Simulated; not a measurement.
Reactions of CH5ClSSi, SMILES `C[SiH](S)Cl`.

Gas-phase electronic energies from the program, PBE0-D4/def2-TZVP geometries. CBS: MP2 limit from def2 TZ/QZ plus the TZ coupled-cluster correction, frozen cores. This one scheme is used for every species. DFT in def2-TZVPP. For Ga outer-core shells are correlated without core-valence functions, which leaves a few kJ/mol of doubt a bond. Scalar relativity is left out up to krypton. One conformer a species, not always the lowest.

| reaction | PBE-D4 (eV) | r2SCAN-D4 (eV) | MP2/CBS(def2) (eV) |
| --- | --- | --- | --- |
| `C[SiH](S)Cl` + `[OH][GaH2]` → `S[SiH](Cl)[O][GaH2]` + CH₄ | -1.18 | -1.30 | -1.32 |
| `C[SiH](S)Cl` + pyrrole → `Cn1cccc1` + `S[SiH2]Cl` | 0.72 | 0.76 | 0.75 |
| `C[SiH](S)Cl` + NH₃ → `N[SiH](S)Cl` + CH₄ | -0.61 | -0.67 | -0.67 |
| `C[SiH](S)Cl` + `N[SiH](N)N[SiH3]` → `C[SiH](S)N[SiH3]` + `N[SiH](N)Cl` | -0.03 | -0.03 | -0.04 |

Task: Give the CCSD(T)/CBS values in the same order. (Estimate.)

Result: Computed: -1.31, 0.74, -0.65, -0.04 eV.

Largest T1 diagnostic: 0.015, for `[OH][GaH2]`.

Wall-clock times of runs on species here: PBE0-D4/def2-TZVP vibrational analysis (10 runs), 1.7 s to 3.4 min each. They ran on 2 to 4 threads of AMD EPYC 7R13 or Arm Neoverse V2 (where recorded). Some shared hosts; development build.
